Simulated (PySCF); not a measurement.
C$_{2}$H$_{3}$O$_{3}$, charge -1, singlet, geometry from GFN2-xTB (a state made from the parent by changing its charge) (in this run its highest filled SCF level lies above zero, so its values depend strongly on the basis, on diffuse functions most of all); PBE/cc-pVDZ in PySCF.

Here is a job for PySCF.
```python
from pyscf import gto, scf, dft

mol = gto.Mole()
mol.atom = '''
    C    -1.76589659   -0.11200047   -0.02743657
    O    -0.53735807   -0.74233537   -0.16976307
    C     0.66761693    0.10054869    0.02363803
    O     1.68793855   -0.54610880   -0.12263381
    O     0.45977678    1.27447752    0.29095665
    H    -1.60536946    0.94715191    0.21412266
    H    -2.34484808   -0.58188131    0.78119396
    H    -2.34296257   -0.18482680   -0.96100357
'''
mol.basis = 'cc-pvdz'
mol.charge = -1
mol.verbose = 3
mol.build()

mf = dft.UKS(mol)
mf.xc = 'pbe'
mf.kernel()
mf.analyze()
```

It wrote (shortened):

```
converged SCF energy = -303.422638413177  <S^2> = 2.7711167e-12  2S+1 = 1
**** MO energy ****
                             alpha | beta                alpha | beta
MO #1   energy= -18.5461709072319  | -18.5461708991546  occ= 1 | 1
MO #2   energy= -18.4873939001356  | -18.4873938351497  occ= 1 | 1
MO #3   energy= -18.4784061222484  | -18.4784060166057  occ= 1 | 1
MO #4   energy= -9.77519572470488  | -9.77519584023461  occ= 1 | 1
MO #5   energy= -9.7440633311311   | -9.74406317479982  occ= 1 | 1
MO #6   energy= -0.761526211101118 | -0.7615262134761   occ= 1 | 1
MO #7   energy= -0.683730667045952 | -0.683730611573433 occ= 1 | 1
MO #8   energy= -0.650476021559857 | -0.650475924317844 occ= 1 | 1
MO #9   energy= -0.422768212185035 | -0.422768080432056 occ= 1 | 1
MO #10  energy= -0.271712335419742 | -0.271712340671581 occ= 1 | 1
MO #11  energy= -0.212140754418628 | -0.212140722267637 occ= 1 | 1
MO #12  energy= -0.20104670073094  | -0.20104666813883  occ= 1 | 1
MO #13  energy= -0.173581312657058 | -0.173581301538463 occ= 1 | 1
MO #14  energy= -0.140479871766061 | -0.140479976906284 occ= 1 | 1
MO #15  energy= -0.129696106881039 | -0.129696062494682 occ= 1 | 1
MO #16  energy= -0.0717161708187377 | -0.0717161636466983 occ= 1 | 1
MO #17  energy= -0.00888536178181187 | -0.00888536151233543 occ= 1 | 1
MO #18  energy= -0.000928529703417169 | -0.000928455735139444 occ= 1 | 1
MO #19  energy= 0.010689241020887  | 0.0106894366489834 occ= 1 | 1
MO #20  energy= 0.0379598735017739 | 0.037959973971887  occ= 1 | 1
MO #21  energy= 0.216928438285678  | 0.216928357041346  occ= 0 | 0
MO #22  energy= 0.2627260462082    | 0.262725960453257  occ= 0 | 0
MO #23  energy= 0.2916580604576    | 0.291657908434462  occ= 0 | 0
MO #24  energy= 0.298098760467375  | 0.298098699272142  occ= 0 | 0
MO #25  energy= 0.30915009963388   | 0.309150130150086  occ= 0 | 0
MO #26  energy= 0.412067782937625  | 0.412067670172282  occ= 0 | 0
MO #27  energy= 0.507291028612175  | 0.507290945688054  occ= 0 | 0
MO #28  energy= 0.56866852085447   | 0.568668548438274  occ= 0 | 0

To work with the spin densities directly, `use mulliken_meta_spin()` only printing them here.

 ** Mulliken spin pop alpha/beta on meta-lowdin orthogonal AOs **
 ** Mulliken Spin Density (per atom)  **
spin density of  0 C =      0.00000
spin density of  1 O =     -0.00000
spin density of  2 C =     -0.00000
spin density of  3 O =      0.00000
spin density of  4 O =      0.00000
spin density of  5 H =     -0.00000
spin density of  6 H =     -0.00000
spin density of  7 H =     -0.00000
 ** Mulliken pop alpha/beta on meta-lowdin orthogonal AOs **
 ** Mulliken atomic charges   ( Nelec_alpha | Nelec_beta ) **
charge of  0C =     -0.10413  (     3.05207      3.05206 )
charge of  1O =     -0.44244  (     4.22122      4.22122 )
charge of  2C =      0.51976  (     2.74012      2.74012 )
charge of  3O =     -0.57331  (     4.28665      4.28665 )
charge of  4O =     -0.58295  (     4.29148      4.29148 )
charge of  5H =      0.08648  (     0.45676      0.45676 )
charge of  6H =      0.04829  (     0.47585      0.47585 )
charge of  7H =      0.04830  (     0.47585      0.47585 )

WARN: System has nonzero charge -1; the dipole moment is origin-dependent.
Location of origin: [0. 0. 0.]

Dipole moment(X, Y, Z, Debye): -3.30002, -0.23332, -0.05676
```
